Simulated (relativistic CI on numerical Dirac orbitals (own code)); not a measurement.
# Inner-shell lines of Kr+

Method of calculation: Dirac-Coulomb-Breit CI, orbitals from a KLI potential per configuration, model QED, valence Slater integrals scaled by 0.85 (own radial code, finite nucleus).

Configurations in the expansion (outside the closed core [Ne] 3s2 3d10): 3p6 4s2 4p5, 3p5 4s2 4p5 4d, 3p5 4s2 4p5 5s, 3p5 4s2 4p5 5d, 3p5 4s 4p6 5d, 3p5 4s 4p6 5s, 3p6 4s 4p6. Levels of other configurations are missing.

The table holds the strongest lines. The upper levels have an inner-shell vacancy. Auger decay, open to those above the ionisation limit, is not computed, and radiative decays to configurations outside the model are missing too. Absolute energies can be off by a few tenths of a per cent, so close lines can change order. LS names give the leading component, which can be well under half, for lower levels too. Brackets number the levels in order of energy.

```
  λ (Å)                        Upper                    Lower   A (s⁻¹)  gA (s⁻¹)
56.5574    3p5 4s2 4p5 5s 2P_3/2 [4]  3p6 4s2 4p5 2P°_3/2 [1]  4.32e+09  1.73e+10
56.5559    3p5 4s2 4p5 5s 2P_1/2 [5]  3p6 4s2 4p5 2P°_3/2 [1]  5.58e+09  1.12e+10
56.4828    3p5 4s2 4p5 5s 2D_5/2 [7]  3p6 4s2 4p5 2P°_3/2 [1]  8.06e+09  4.84e+10
56.2627   3p5 4s2 4p5 5s 2D_3/2 [23]  3p6 4s2 4p5 2P°_1/2 [2]  3.91e+09  1.56e+10
56.2545   3p5 4s2 4p5 5s 2P_3/2 [12]  3p6 4s2 4p5 2P°_3/2 [1]  6.01e+09  2.40e+10
56.2059   3p5 4s2 4p5 5s 2S_1/2 [27]  3p6 4s2 4p5 2P°_1/2 [2]  1.05e+10  2.09e+10
56.0357   3p5 4s2 4p5 5s 2S_1/2 [27]  3p6 4s2 4p5 2P°_3/2 [1]  8.49e+09  1.70e+10
55.9986   3p5 4s2 4p5 4d 4F_5/2 [28]  3p6 4s2 4p5 2P°_3/2 [1]  2.89e+09  1.73e+10
55.9655   3p5 4s2 4p5 4d 2D_5/2 [31]  3p6 4s2 4p5 2P°_3/2 [1]  1.60e+10  9.60e+10
55.9326   3p5 4s2 4p5 4d 2D_3/2 [41]  3p6 4s2 4p5 2P°_1/2 [2]  1.46e+10  5.84e+10
55.9074   3p5 4s2 4p5 5s 2S_1/2 [33]  3p6 4s2 4p5 2P°_3/2 [1]  1.18e+10  2.37e+10
55.9057   3p5 4s2 4p5 4d 2P_3/2 [34]  3p6 4s2 4p5 2P°_3/2 [1]  1.72e+10  6.90e+10
55.8945  3p5 4s 4p6 5s 2P°_3/2 [153]    3p6 4s 4p6 2S_1/2 [3]  1.01e+10  4.02e+10
55.8788   3p5 4s2 4p5 4d 2P_1/2 [46]  3p6 4s2 4p5 2P°_1/2 [2]  1.82e+10  3.64e+10
55.8409   3p5 4s2 4p5 4d 2D_3/2 [48]  3p6 4s2 4p5 2P°_1/2 [2]  3.27e+09  1.31e+10
55.8075  3p5 4s 4p6 5s 2P°_1/2 [154]    3p6 4s 4p6 2S_1/2 [3]  1.11e+10  2.22e+10
55.6506   3p5 4s2 4p5 4d 2D_3/2 [53]  3p6 4s2 4p5 2P°_1/2 [2]  4.47e+09  1.79e+10
55.6275   3p5 4s2 4p5 4d 2F_5/2 [50]  3p6 4s2 4p5 2P°_3/2 [1]  2.94e+09  1.76e+10
 54.952   3p5 4s2 4p5 5d 2D_5/2 [70]  3p6 4s2 4p5 2P°_3/2 [1]  4.40e+09  2.64e+10
54.9114   3p5 4s2 4p5 5d 2P_3/2 [71]  3p6 4s2 4p5 2P°_3/2 [1]  6.72e+09  2.69e+10
54.8793   3p5 4s2 4p5 5d 2P_1/2 [72]  3p6 4s2 4p5 2P°_3/2 [1]  5.59e+09  1.12e+10
54.8321   3p5 4s2 4p5 5d 2D_3/2 [90]  3p6 4s2 4p5 2P°_1/2 [2]  3.09e+09  1.24e+10
54.5332   3p5 4s2 4p5 5s 4D_3/2 [98]  3p6 4s2 4p5 2P°_1/2 [2]  4.67e+09  1.87e+10
54.4977  3p5 4s 4p6 5d 2P°_1/2 [163]    3p6 4s 4p6 2S_1/2 [3]  7.07e+09  1.41e+10
54.4975  3p5 4s 4p6 5d 2D°_3/2 [164]    3p6 4s 4p6 2S_1/2 [3]  3.44e+09  1.38e+10
54.3908  3p5 4s 4p6 5d 2P°_3/2 [166]    3p6 4s 4p6 2S_1/2 [3]  3.60e+09  1.44e+10
54.3656   3p5 4s2 4p5 5s 2D_5/2 [99]  3p6 4s2 4p5 2P°_3/2 [1]  3.91e+09  2.35e+10
54.2611  3p5 4s2 4p5 5d 2S_1/2 [102]  3p6 4s2 4p5 2P°_3/2 [1]  1.19e+10  2.39e+10
54.1094  3p5 4s2 4p5 4d 2D_3/2 [115]  3p6 4s2 4p5 2P°_1/2 [2]  3.80e+09  1.52e+10
54.0353  3p5 4s2 4p5 4d 4F_3/2 [118]  3p6 4s2 4p5 2P°_1/2 [2]  2.98e+09  1.19e+10
54.0011  3p5 4s2 4p5 4d 4D_1/2 [124]  3p6 4s2 4p5 2P°_1/2 [2]  7.77e+09  1.55e+10
53.9933  3p5 4s2 4p5 4d 2D_5/2 [114]  3p6 4s2 4p5 2P°_3/2 [1]  9.41e+09  5.65e+10
53.9516  3p5 4s2 4p5 4d 2D_3/2 [115]  3p6 4s2 4p5 2P°_3/2 [1]  4.61e+09  1.85e+10
53.9256  3p5 4s 4p6 5s 4P°_3/2 [172]    3p6 4s 4p6 2S_1/2 [3]  5.37e+09  2.15e+10
53.7731  3p5 4s2 4p5 4d 2D_3/2 [125]  3p6 4s2 4p5 2P°_1/2 [2]  3.30e+09  1.32e+10
```

Run time: the calculation behind this took 0.58 s of wall time on one thread (processor not recorded).
